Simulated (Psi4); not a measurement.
water (H2O), singlet, geometry from GFN2-xTB.

Input for Psi4:
```
memory 2 GB

molecule {
0 1
  O     0.00956971    0.00206403    0.11338892
  H    -0.05579359    0.76362201   -0.46612807
  H    -0.02076411   -0.78013425   -0.44098332
}

set basis cc-pvdz

energy('svwn')
print_variables()
```

Q: Give the nuclear repulsion energy at the level SVWN/cc-pVDZ (Psi4).

A: 9.1695 Eh

Q: Predict the dipole moment from SVWN/cc-pVDZ.

A: 1.92 D

Q: Give the total energy at the level SVWN/cc-pVDZ.

A: -76.0500 Eh
